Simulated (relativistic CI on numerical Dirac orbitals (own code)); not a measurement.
What each ingredient does to the levels of Cf⁶⁹⁺

Base calculation: Dirac-Coulomb-Breit CI, KLI orbitals optimised for each configuration, QED by a radiative potential, unscaled Slater integrals.

CI space (outside the closed core [Ar]): 3d10.4s, 3d10.4p, 3d10.4d, 3d10.4f, 3d10.5s, 3d10.5p, 3d10.5d, 3d10.5f, 3d10.5g, 3d9.4p2, 3d9.4s2, 3d8.4s.4p2, 3d10.6s, 3d9.4p.4d, 3d10.6p, 3d10.6d. Levels of other configurations are missing.

Variants: (1) valence Slater integrals scaled by 0.9; (2) configuration mixing switched off; (3) Breit term removed. Shifts of the energy above 3d10.4s 2S_1/2, in eV, for the lowest level and the first level of each name with at least 55 % of one term (blank where a level changes its place among those of its configuration and J or its character, or is not in the variant):

```tsv
Level	Base	Δ(1)	Δ(2)	Δ(3)
3d10.4s 2S_1/2	0.00	0.00	0.00	0.00
3d10.4p 2P°_1/2	164.84	-0.01	+0.19	-3.43
3d10.4p 2P°_3/2	621.22	-0.01	+0.03	+0.89
3d10.4d 2D_3/2	854.75	-0.01	-0.06	+1.90
3d10.4d 2D_5/2	945.70	-0.01	-0.10	+3.46
3d10.4f 2F°_5/2	1187.93	0.00	-0.09	+4.30
3d10.4f 2F°_7/2	1215.89	0.00	-0.10	+5.39
3d10.5s 2S_1/2	2195.58	-0.01	-0.17	+3.47
3d10.5p 2P°_1/2	2276.38	+0.02	-0.09	+1.77
3d10.5p 2P°_3/2	2494.16	+0.01	-0.07	+3.68
3d10.5d 2D_3/2	2607.25	-0.01	-0.16	+4.21
3d10.5d 2D_5/2	2652.05	-0.01	-0.14	+5.02
3d10.5f 2F°_5/2	2760.84	-0.01	-0.15	+5.49
3d10.5f 2F°_7/2	2776.36	-0.01	-0.14	+5.94
3d10.5g 2G_7/2	2836.41	-0.01	-0.13	+6.22
3d10.5g 2G_9/2	2843.42	-0.01	-0.13	+6.33
3d9.4s2 2D_5/2	3065.46	+0.37	+1.79	+2.73
3d10.6s 2S_1/2	3300.00	-0.01	-0.17	+4.80
3d9.4s2 2D_3/2	3319.04	+0.33	+1.78	+6.97
3d10.6p 2P°_1/2	3345.06	+0.02	-0.07	+3.86
3d10.6p 2P°_3/2	3465.86	+0.01	-0.08	+4.87
3d10.6d 2D_3/2	3529.01	-0.01	-0.15	+5.16
```

At this charge energies of transitions that change n are usually good to better than 1 %, and those within a shell (Δn = 0) to a few per cent.

Ionisation energy from the two ground configurations alone: base 5525.02 eV; Breit term removed 5531.4 eV. The NIST ASD value (theoretical) is 5520 eV.

LS names give the leading component of a level, which can be under half, so a name can repeat, a term be missing and a line seem to break the LS rules.

Cost: 4 timed runs behind this took 0.76 to 1.2 s of wall time each, on one thread (processor not recorded).
